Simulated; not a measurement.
A set of 12 reactions (ligand exchange), with CCSD(T)/CBS values in kJ/mol:

| reaction | ΔE |
| --- | --- |
| `C[O][GeH3]` + `O[SiH2]O` → `O[SiH2][O][GeH3]` + CH₃OH | -14.6 |
| `C[N](C)[Sn][Cl]` + H₂S → `[SH][Sn][Cl]` + `CNC` | -40.0 |
| `[OH][GeH2][NH][SiH3]` + `N[SiH](O)F` → `[OH][GeH2][NH][SiH](O)F` + `N[SiH3]` | -6.0 |
| `N[SiH2]CO` + `[OH][SnH3]` → `N[SiH2][O][SnH3]` + CH₃OH | -143.2 |
| `C=C[SiH2]Br` + HCl → `Cl[SiH2]Br` + `C=C` | -88.0 |
| `N[B](N)[AlH2]` + `OC[SiH2][SiH3]` → `[AlH2][O]C[SiH2][SiH3]` + `NBN` | -177.6 |
| `CC(N)([SiH3])S` + `NCBCl` → `[SiH3]NCBCl` + `CC(N)S` | -38.3 |
| `C=[CH][In]([F])[F]` + `CCO` → `CC[O][In]([F])[F]` + `C=C` | -17.4 |
| `[OH][AlH][C]#CS` + `BO` → `B[O][AlH][OH]` + `C#CS` | -65.5 |
| `C=C([SiH3])C=S` + `S[SiH2]S` → `[SiH3]S[SiH2]S` + `C=CC=S` | -79.2 |
| `O/C=N/[CH2][AlH2]` + `C[SeH]` → `C[Se][AlH2]` + `C/N=C/O` | -141.4 |
| `[CH3][AlH][S]C` + `OCS` → `[CH3][AlH][O]CS` + CH₃SH | -50.8 |

Gas-phase electronic energies from the program, PBE0-D4/def2-TZVP geometries. CCSD(T)/CBS is the MP2 limit (def2-TZVPP, def2-QZVPP) plus CCSD(T) − MP2 in def2-TZVPP, frozen cores. This one scheme is used for every species. Double bonds are as drawn, so ΔE can hold a change between cis and trans. Functionals use def2-TZVPP. B3LYP here is the variant with VWN-RPA as its local correlation; programs differ in this. def2 core potentials past Kr. For Br, Ge, In, Se, Sn outer-core shells are correlated without core-valence functions, which leaves a few kJ/mol of doubt a bond. Scalar relativity is left out up to krypton. Each species was taken in one conformer, which may not be the lowest. Close contacts that the SMILES don't draw, and that count in the energies: S···Al 2.56 Å in `[CH3][AlH][O]CS`.

(1) Give the mean, mean absolute and largest difference (level minus CCSD(T)/CBS, kJ/mol) for: PBE-D4, r2SCAN-D4, PBE0-D4, B3LYP-D4, B2PLYP, PBE, PBE0, HF/def2-TZVPP, MP2/def2-TZVPP, SCS-MP2/def2-TZVPP, CCSD/def2-TZVPP, MP2/def2-QZVPP, HF/CBS(def2), MP2/CBS(def2). (Best estimate.)

The largest T1 diagnostic in the set is 0.017, for `C[N](C)[Sn][Cl]` (customary mark 0.02).

CCSD(T)/CBS is a level of theory with its own doubt, and the functionals carry their triple-zeta basis error, so these figures describe this set and don't rank the functionals.

## Answers

(1) The calculation gave: 
```
             level  mean  mean absolute  largest
            PBE-D4   5.3            8.0     21.4
         r2SCAN-D4  -0.6            3.8     -8.8
           PBE0-D4   2.6            6.0     13.2
          B3LYP-D4  -0.7            2.6     -6.7
            B2PLYP  -1.1            2.9     -7.0
               PBE   5.3            7.9     23.4
              PBE0   2.6            6.4    -18.0
     HF/def2-TZVPP  -8.6           11.7    -28.7
    MP2/def2-TZVPP   0.1            2.7     -8.9
SCS-MP2/def2-TZVPP  -1.0            3.1     -9.2
   CCSD/def2-TZVPP   0.0            2.7      6.7
    MP2/def2-QZVPP  -0.8            2.4     -9.6
      HF/CBS(def2)  -9.3           12.0    -27.8
     MP2/CBS(def2)  -1.1            2.4     -9.0
```

Wall times of runs on species here (2 to 14 atoms): PBE-D4/def2-TZVPP single point (46 runs), 0.2 to 6 s each on 2 to 4 threads, plus one NVIDIA H100 GPU for one of the runs; B3LYP-D4/def2-TZVPP single point (46 runs), 0.25 to 11 s each on 2 to 4 threads, plus one NVIDIA H100 GPU for one of the runs; r2SCAN-D4/def2-TZVPP single point (46 runs), 0.45 to 11 s each on 2 to 4 threads, plus one NVIDIA H100 GPU for one of the runs; MP2/def2-QZVPP single point (35 runs), 4.9 to 45 s each on 2 to 4 threads, plus one NVIDIA H100 GPU for one of the runs; PBE0-D4/def2-TZVP relaxation (46 runs), 0.6 s to 3.6 min each on 2 to 4 threads, plus one NVIDIA H100 GPU for one of the runs; PBE0-D4/def2-TZVP vibrational analysis (36 runs), 1.5 s to 4.1 min each on 2 to 4 threads. They ran on various AMD EPYC, Arm Neoverse and Intel Xeon processors (where recorded). Some hosts and some GPUs were shared, and the program was a development build.
